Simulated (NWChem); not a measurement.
System: CH7GaO; SMILES of its parts CO.[GaH3]

Input file for NWChem:

```
start job
memory heap 200 mb stack 900 mb global 1100 mb
geometry units angstroms noautoz
  Ga    -0.005861    -0.881534     0.059920
  H     -1.117132    -1.050563    -1.053263
  H      1.447416    -1.473848    -0.166709
  H     -0.476641    -0.621488     1.558131
  C     -0.400910     2.200501    -0.062908
  O      0.560064     1.174003    -0.380152
  H     -0.652396     2.189936     1.002543
  H     -1.290337     1.971080    -0.649987
  H     -0.008908     3.179042    -0.356742
  H      1.384357     1.338566     0.106464
end
basis spherical
  * library aug-cc-pvdz
end
dft
  xc hfexch
  iterations 150
  mulliken
end
task dft energy
```

Excerpt of the output:

```
             Northwest Computational Chemistry Package (NWChem) 7.3.0
             --------------------------------------------------------

 C1  symmetry detected

                             Geometry "geometry" -> ""
                             -------------------------

 Output coordinates in angstroms (scale by  1.889725989 to convert to a.u.)

  No.       Tag          Charge          X              Y              Z
 ---- ---------------- ---------- -------------- -------------- --------------
    1 Ga                  31.0000    -0.04185115    -0.90008275    -0.00470571
    2 H                    1.0000    -0.76599626    -0.96198654    -1.40985774
    3 H                    1.0000     1.41886219    -1.49252721     0.16715678
    4 H                    1.0000    -0.94328751    -0.75639770     1.29938824
    5 C                    6.0000    -0.41558022     2.18700432     0.01290693
    6 O                    8.0000     0.60748812     1.17624562    -0.08461715
    7 H                    1.0000    -0.97502918     2.09317683     0.94925939
    8 H                    1.0000    -1.08530915     2.01886955    -0.83063915
    9 H                    1.0000     0.03577996     3.18057828    -0.06852555
   10 H                    1.0000     1.24594188     1.28886112     0.63859071

 Effective nuclear repulsion energy (a.u.)     192.7593870582

  xc_inp: hfexch multiplicative factor not found.

                                 NWChem DFT Module
                                 -----------------

 Summary of "ao basis" -> "ao basis" (spherical)
 ------------------------------------------------------------------------------
       Tag                 Description            Shells   Functions and Types
 ---------------- ------------------------------  ------  ---------------------
 Ga                       aug-cc-pvdz               14       36   6s5p3d
 H                        aug-cc-pvdz                5        9   3s2p
 C                        aug-cc-pvdz                9       23   4s3p2d
 O                        aug-cc-pvdz                9       23   4s3p2d

            General Information
            -------------------
          SCF calculation type: DFT
          Wavefunction type:  closed shell.
          No. of atoms     :    10
          No. of electrons :    52
           Alpha electrons :    26
            Beta electrons :    26
          Charge           :     0
          Spin multiplicity:     1
          Use of symmetry is: off; symmetry adaption is: off
          Maximum number of iterations: 150
          AO basis - number of functions:   145
                     number of shells:    67
          Convergence on energy requested:  1.00D-06
          Convergence on density requested:  1.00D-05
          Convergence on gradient requested:  5.00D-04

              XC Information
              --------------
                     Hartree-Fock (Exact) Exchange  1.000

      Superposition of Atomic Density Guess
      -------------------------------------

 Sum of atomic energies:       -2039.12345738

      Non-variational initial energy
      ------------------------------

 Total energy =   -2040.294260
 1-e energy   =   -3224.047070
 2-e energy   =     990.993422
 HOMO         =      -0.344858
 LUMO         =      -0.002525

     ---------------------------------------------
      Total Density - Mulliken Population Analysis
     ---------------------------------------------

    Atom       Charge   Shell Charges
 -----------   ------   -------------------------------------------------------
    1 Ga  31    30.91   2.00  2.00  2.02  0.79  0.58 -0.02  6.00  6.01  0.87  0.55  0.02  9.94  0.13  0.02
    2 H    1     1.08   0.71  0.37 -0.00  0.01  0.00
    3 H    1     1.08   0.71  0.37 -0.00  0.01  0.00
    4 H    1     1.09   0.71  0.38 -0.00  0.01  0.00
    5 C    6     5.06   2.01  0.71  0.22  0.03  1.84  0.28 -0.01  0.07 -0.08
    6 O    8     8.62   2.00  0.85  0.89 -0.01  2.94  1.86  0.05  0.01  0.03
    7 H    1     1.13   0.71  0.41  0.01  0.03 -0.02
    8 H    1     1.18   0.71  0.46  0.01  0.03 -0.03
    9 H    1     1.17   0.71  0.45  0.01  0.03 -0.02
   10 H    1     0.68   0.59  0.03 -0.01  0.06  0.00

   convergence    iter        energy       DeltaE   RMS-Dens  Diis-err
 ---------------- ----- ----------------- --------- --------- ---------
 d= 0,ls=0.0,diis     1  -2039.9654914460 -2.23D+03  3.52D-03  2.75D-01
 d= 0,ls=0.0,diis     2  -2040.0042927766 -3.88D-02  1.21D-03  4.12D-02
 d= 0,ls=0.0,diis     3  -2040.0086858686 -4.39D-03  5.48D-04  6.09D-03
 d= 0,ls=0.0,diis     4  -2040.0094324744 -7.47D-04  1.14D-04  1.58D-04
 d= 0,ls=0.0,diis     5  -2040.0094577282 -2.53D-05  3.53D-05  7.53D-06
  Resetting Diis
 d= 0,ls=0.0,diis     6  -2040.0094597090 -1.98D-06  7.89D-06  7.51D-07
 d= 0,ls=0.0,diis     7  -2040.0094598959 -1.87D-07  2.15D-06  4.95D-08

         Total DFT energy =    -2040.009459895943
      One electron energy =    -3227.318390046622
           Coulomb energy =     1083.956099746215
    Exchange-Corr. energy =      -89.406556653766
 Nuclear repulsion energy =      192.759387058229

 Numeric. integr. density =        0.000000000000

                       DFT Final Molecular Orbital Analysis
                       ------------------------------------

 Vector   24  Occ=2.000000D+00  E=-5.028567D-01
              MO Center=  1.1D-01,  7.8D-01, -1.1D-02, r^2= 3.7D+00
   Bfn.  Coefficient  Atom+Function         Bfn.  Coefficient  Atom+Function
  ----- ------------  ---------------      ----- ------------  ---------------
    92      0.313946   6 O  py               95      0.259538   6 O  py
    91      0.230951   6 O  px               93     -0.218354   6 O  pz
     4      0.198597   1 Ga s               128     -0.197541   9 H  s
    94      0.179021   6 O  px              110      0.169077   7 H  s
    96     -0.166104   6 O  pz              129     -0.161798   9 H  s

[...]
```

Level: Hartree-Fock/aug-cc-pVDZ. The geometry was optimised at B3LYP/6-31G* (spherical d).
